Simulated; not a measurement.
The gradient vanishes at this geometry of SnBr2 (point group C2v).

```xyz
3

Sn    -0.0097     0.0207     1.0843
Br     1.0140     1.6739    -0.5653
Br    -1.0043    -1.6946    -0.5191
```
Charge 0, spin multiplicity 1.

Task: Is this stationary point a minimum or a saddle point for B3LYP (VWN5)/def2-TZVP with def2 ECPs, unrestricted? Give the evidence from the Hessian.

Result: Minimum. Vibrational wavenumbers (cm⁻¹): 75, 228, 235. No other multiplicity that converged ends lower. At this point <S²> = 0.00. Spin–orbit coupling is left out, which matters for heavy atoms.
